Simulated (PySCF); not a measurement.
A GIAO shielding run with PySCF 2.14.0 with density-fitted response routines (density fitting, non-relativistic, gas phase) on GeCl(NCO)3 (O=C=[N][Ge]([Cl])([N]=C=O)[N]=C=O, C$_{3}$ClGeN$_{3}$O$_{3}$):

```
$ OMP_NUM_THREADS=1 python probes_run.py task.json out

{"job": {"kind": "nmr", "xc": "PBE", "basis": {"default": "pcSseg-1", "Ge": "pcSseg-2"}, "pop": false}, "charge": 0, "multiplicity": 1}
Ge    -0.021482    -0.001419     0.158740
Cl    -0.116977     0.048788     2.291872
N      1.676386    -0.024501    -0.388013
C      2.855173    -0.047378    -0.135284
O      4.003225    -0.068709     0.045569
N     -0.820978     1.433775    -0.537422
C     -1.362030     2.497012    -0.358466
O     -1.891679     3.525944    -0.251479
N     -0.845699    -1.453370    -0.471801
C     -1.411749    -2.493286    -0.240017
O     -1.966119    -3.502355    -0.082799
```

Hardware: 1 thread of an Intel Xeon, shared host.

Q: How large is the calculation?

A: 112 electrons, 240 basis functions and 1234 auxiliary functions.

Q: How long does it take, and how much memory does it need?

A: 2.8 min of wall time, with 16 SCF cycles; peak memory 1.1 GiB. Times on a shared host scatter by some tens of per cent.

Q: And these other runs on the same molecule and hardware: GIAO shielding at B3LYP/pcSseg-1 (pcSseg-2 on Ge); GIAO shielding at PBE0/pcSseg-1 (pcSseg-2 on Ge)?

A: B3LYP/pcSseg-1 (pcSseg-2 on Ge): 240 functions, 2 min; PBE0/pcSseg-1 (pcSseg-2 on Ge): 240 functions, 3 min.
